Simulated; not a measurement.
**Nudged elastic band run: C$_{2}$H$_{6}$FNSi**

Input file:

```yaml
crystal:
  periodic: [false, false, false]
  atoms:
    - { symbol: C, position_ang: [-1.59461, 0.142494, 1.327255] }
    - { symbol: "N", position_ang: [-0.863698, 0.183085, 0.066983] }
    - { symbol: C, position_ang: [0.359484, -0.089189, 0.008556] }
    - { symbol: F, position_ang: [1.098372, -0.441965, 1.125768] }
    - { symbol: Si, position_ang: [1.417814, -0.06913, -1.563828] }
    - { symbol: H, position_ang: [-2.41595, -0.575416, 1.224712] }
    - { symbol: H, position_ang: [-0.984484, -0.12726, 2.195123] }
    - { symbol: H, position_ang: [-2.047633, 1.126032, 1.493457] }
    - { symbol: H, position_ang: [2.521676, 0.907155, -1.379613] }
    - { symbol: H, position_ang: [0.573203, 0.307987, -2.719467] }
    - { symbol: H, position_ang: [2.001426, -1.420794, -1.758247] }
basis:
  gaussian: { orbitals: "6-31G*" }
hamiltonian:
  xc: b3lyp
neb:
  order_check: false
  images: 5
  f_tol: 0.05
  max_iterations: 42
  final_atoms:
    - { symbol: C, position_ang: [-1.56637293, 0.21850084, 1.35054986] }
    - { symbol: "N", position_ang: [-0.79436568, 0.37161968, 0.12364335] }
    - { symbol: C, position_ang: [0.32688868, -0.1731088, -0.01808667] }
    - { symbol: F, position_ang: [0.90659153, -0.95141194, 0.96995677] }
    - { symbol: Si, position_ang: [1.42642003, -0.04800791, -1.55731487] }
    - { symbol: H, position_ang: [-1.09153927, -0.41521999, 2.10601601] }
    - { symbol: H, position_ang: [-1.7427871, 1.21439437, 1.77205759] }
    - { symbol: H, position_ang: [-2.54586081, -0.19784303, 1.09069292] }
    - { symbol: H, position_ang: [2.72155951, 0.56399221, -1.165338] }
    - { symbol: H, position_ang: [0.7455542, 0.7779917, -2.57969633] }
    - { symbol: H, position_ang: [1.67951184, -1.41790812, -2.07178163] }
  initial_path:
    images:
      - { positions_ang: [[-1.59461, 0.142494, 1.327255], [-0.863698, 0.183085, 0.066983], [0.359484, -0.089189, 0.008556], [1.098372, -0.441965, 1.125768], [1.417814, -0.06913, -1.563828], [-2.41595, -0.575416, 1.224712], [-0.984484, -0.12726, 2.195123], [-2.047633, 1.126032, 1.493457], [2.521676, 0.907155, -1.379613], [0.573203, 0.307987, -2.719467], [2.001426, -1.420794, -1.758247]] }
      - { positions_ang: [[-1.52121675, 0.19700372, 1.36784552], [-0.75768614, 0.35933348, 0.15377923], [0.29390884, -0.14385448, -0.02595373], [0.79476225, -0.78387826, 0.91956163], [1.40818821, -0.06219547, -1.54999081], [-2.04744849, -0.63143517, 1.36501128], [-1.07302849, 0.22515225, 2.23583687], [-2.18037711, 0.91262747, 1.35922655], [2.49258824, 0.93651566, -1.31250624], [0.61722566, 0.3174243, -2.72895825], [2.03868378, -1.3836945, -1.76315306]] }
      - { positions_ang: [[-1.4478235, 0.25151345, 1.40843604], [-0.65167427, 0.53558196, 0.24057546], [0.22833368, -0.19851996, -0.06046345], [0.49115251, -1.12579151, 0.71335526], [1.39856243, -0.05526095, -1.53615361], [-1.67894698, -0.68745433, 1.50531056], [-1.16157298, 0.5775645, 2.27655073], [-2.31312122, 0.69922294, 1.22499609], [2.46350047, 0.96587632, -1.24539947], [0.66124832, 0.32686159, -2.73844949], [2.07594155, -1.346595, -1.76805912]] }
      - { positions_ang: [[-1.37443024, 0.30602317, 1.44902656], [-0.54566241, 0.71183044, 0.32737169], [0.16275852, -0.25318545, -0.09497318], [0.18754276, -1.46770477, 0.50714889], [1.38893664, -0.04832642, -1.52231642], [-1.31044547, -0.7434735, 1.64560983], [-1.25011748, 0.92997674, 2.3172646], [-2.44586533, 0.48581841, 1.09076564], [2.43441271, 0.99523698, -1.17829271], [0.70527097, 0.33629889, -2.74794074], [2.11319933, -1.3094955, -1.77296517]] }
      - { positions_ang: [[-1.43841114, 0.27684906, 1.41620099], [-0.6285635, 0.59842685, 0.25946225], [0.21746857, -0.22649323, -0.06934434], [0.42722568, -1.29560716, 0.66141819], [1.4014311, -0.04822025, -1.53398257], [-1.23747674, -0.63405566, 1.79907856], [-1.41434069, 1.02478262, 2.13552893], [-2.47919715, 0.25793127, 1.0907414], [2.53012831, 0.85148872, -1.17397447], [0.71869872, 0.48352983, -2.69185927], [1.96863683, -1.34563304, -1.87257066]] }
      - { positions_ang: [[-1.50239204, 0.24767495, 1.38337543], [-0.71146459, 0.48502326, 0.1915528], [0.27217863, -0.19980102, -0.04371551], [0.6669086, -1.12350955, 0.81568748], [1.41392557, -0.04811408, -1.54564872], [-1.16450801, -0.52463783, 1.95254728], [-1.5785639, 1.11958849, 1.95379326], [-2.51252898, 0.03004412, 1.09071716], [2.62584391, 0.70774047, -1.16965623], [0.73212646, 0.63076076, -2.6357778], [1.82407434, -1.38177058, -1.97217614]] }
      - { positions_ang: [[-1.56637293, 0.21850084, 1.35054986], [-0.79436568, 0.37161968, 0.12364335], [0.32688868, -0.1731088, -0.01808667], [0.90659153, -0.95141194, 0.96995677], [1.42642003, -0.04800791, -1.55731487], [-1.09153927, -0.41521999, 2.10601601], [-1.7427871, 1.21439437, 1.77205759], [-2.54586081, -0.19784303, 1.09069292], [2.72155951, 0.56399221, -1.165338], [0.7455542, 0.7779917, -2.57969633], [1.67951184, -1.41790812, -2.07178163]] }
```

Command:

```bash
$ dft run input.yaml --threads 1 --pin off --max-ram 2048MiB --backend cpu --events-out ev --progress --plain --runs-dir out
```

Output, in part (warnings, iteration lines, the closing report on the highest movable image, with atoms numbered from 0):

```
NEB end point (image 0): max|allowed force component| = 1.455e-2 eV/Å (the criterion of neb.relax_end_points is 1.000e-2)
NEB end point (image 6): max|allowed force component| = 7.009e-3 eV/Å (the criterion of neb.relax_end_points is 1.000e-2)
NEB iter   1: max|band force component| = 6.555e0 eV/Å  barrier→ = 1.9254 eV  barrier← = 1.9254 eV  Δτ_max = 0.1964 Å  (180 SCF iters)
NEB iter   2: max|band force component| = 2.073e0 eV/Å  barrier→ = 0.2460 eV  barrier← = 0.2460 eV  Δτ_max = 0.1525 Å  (144 SCF iters)
NEB iter   3: max|band force component| = 7.540e-1 eV/Å  barrier→ = 0.0641 eV  barrier← = 0.0641 eV  Δτ_max = 0.0856 Å  (146 SCF iters)
NEB iter   4: max|band force component| = 4.350e-1 eV/Å  barrier→ = 0.0466 eV  barrier← = 0.0466 eV  CI = image 3  Δτ_max = 0.1421 Å  (143 SCF iters)
NEB iter   5: max|band force component| = 2.550e-1 eV/Å  barrier→ = 0.0500 eV  barrier← = 0.0500 eV  CI = image 3  Δτ_max = 0.0557 Å  (137 SCF iters)
NEB iter   6: max|band force component| = 2.361e-1 eV/Å  barrier→ = 0.0493 eV  barrier← = 0.0493 eV  CI = image 3  Δτ_max = 0.0504 Å  (130 SCF iters)
NEB iter   7: max|band force component| = 1.280e-1 eV/Å  barrier→ = 0.0478 eV  barrier← = 0.0478 eV  CI = image 3  Δτ_max = 0.0800 Å  (140 SCF iters)
NEB iter   8: max|band force component| = 7.618e-2 eV/Å  barrier→ = 0.0445 eV  barrier← = 0.0445 eV  CI = image 3  Δτ_max = 0.1004 Å  (137 SCF iters)
NEB iter   9: max|band force component| = 1.623e-1 eV/Å  barrier→ = 0.0396 eV  barrier← = 0.0396 eV  CI = image 3  Δτ_max = 0.0503 Å  (137 SCF iters)
NEB iter  10: max|band force component| = 1.161e-1 eV/Å  barrier→ = 0.0361 eV  barrier← = 0.0361 eV  CI = image 3  Δτ_max = 0.1007 Å  (138 SCF iters)
NEB iter  11: max|band force component| = 1.593e-1 eV/Å  barrier→ = 0.0295 eV  barrier← = 0.0295 eV  CI = image 3  Δτ_max = 0.0504 Å  (140 SCF iters)
NEB iter  12: max|band force component| = 1.128e-1 eV/Å  barrier→ = 0.0258 eV  barrier← = 0.0259 eV  CI = image 3  Δτ_max = 0.1009 Å  (135 SCF iters)
NEB iter  13: max|band force component| = 7.103e-1 eV/Å  barrier→ = 0.0209 eV  barrier← = 0.0209 eV  CI = image 2  Δτ_max = 0.0421 Å  (139 SCF iters)
NEB iter  14: max|band force component| = 2.785e-1 eV/Å  barrier→ = 0.0234 eV  barrier← = 0.0234 eV  CI = image 3  Δτ_max = 0.1007 Å  (138 SCF iters)
NEB iter  15: max|band force component| = 7.076e-1 eV/Å  barrier→ = 0.0203 eV  barrier← = 0.0203 eV  CI = image 2  Δτ_max = 0.1147 Å  (137 SCF iters)
NEB iter  16: max|band force component| = 6.446e-1 eV/Å  barrier→ = 0.0240 eV  barrier← = 0.0240 eV  CI = image 3  Δτ_max = 0.0974 Å  (141 SCF iters)
NEB iter  17: max|band force component| = 1.282e-1 eV/Å  barrier→ = 0.0196 eV  barrier← = 0.0196 eV  CI = image 3  Δτ_max = 0.0748 Å  (140 SCF iters)
NEB iter  18: max|band force component| = 1.444e-1 eV/Å  barrier→ = 0.0201 eV  barrier← = 0.0201 eV  CI = image 3  Δτ_max = 0.0311 Å  (134 SCF iters)
NEB iter  19: max|band force component| = 5.137e-2 eV/Å  barrier→ = 0.0205 eV  barrier← = 0.0205 eV  CI = image 3  Δτ_max = 0.0314 Å  (125 SCF iters)
NEB iter  20: max|band force component| = 3.410e-2 eV/Å  barrier→ = 0.0208 eV  barrier← = 0.0208 eV  CI = image 3  Δτ_max = 0.0000 Å  (265 SCF iters)
Total energy: -14255.57549605 eV, -523.8827367038 hartree
Atom 0 at    -1.578810     0.207956     1.331054 Å, force    -0.003358    -0.018514     0.004016 eV/Å
Atom 1 at    -0.832189     0.363309     0.083512 Å, force    -0.007702     0.021383    -0.008392 eV/Å
Atom 2 at     0.310124    -0.141778    -0.027835 Å, force     0.027462    -0.016568     0.020190 eV/Å
Atom 3 at     0.894395    -0.851293     1.008756 Å, force    -0.011512     0.003929    -0.012564 eV/Å
Atom 4 at     1.429125    -0.049604    -1.554472 Å, force    -0.004664     0.000295    -0.004655 eV/Å
Atom 5 at    -1.656096    -0.844448     1.629021 Å, force    -0.000560     0.004768     0.006186 eV/Å
Atom 6 at    -1.086641     0.748265     2.148887 Å, force     0.000068     0.005195    -0.005874 eV/Å
Atom 7 at    -2.582579     0.616625     1.197026 Å, force    -0.001243    -0.001277     0.000239 eV/Å
Atom 8 at     2.703503     0.607102    -1.167507 Å, force     0.000396     0.001383    -0.000177 eV/Å
Atom 9 at     0.744165     0.719429    -2.617636 Å, force     0.000941    -0.000374     0.001638 eV/Å
Atom 10 at     1.720603    -1.432564    -2.010107 Å, force     0.000172    -0.000220    -0.000607 eV/Å
Dipole moment:     0.002153    -0.013998     0.043323 e Å
```

The forces met the threshold. A vibrational analysis at the climbing image gives one clearly imaginary mode, 91i cm⁻¹: a first-order saddle point.

Final band (atoms are numbered from 1 in the order of the input):

```csv
image,path coordinate (Å),energy (kJ/mol),dihedral H6–C1–N2–C3 (°)
0,0.00,0.0,-121
1,0.60,0.5,-103
2,1.21,1.7,-79
3,1.81,2.0,-53
4,2.29,1.3,-34
5,2.76,0.4,-16
6,3.23,0.0,-1
```

The run took 13 min on 1 thread of AMD EPYC (Zen 3), on a shared host, peak memory 0.2 GiB.
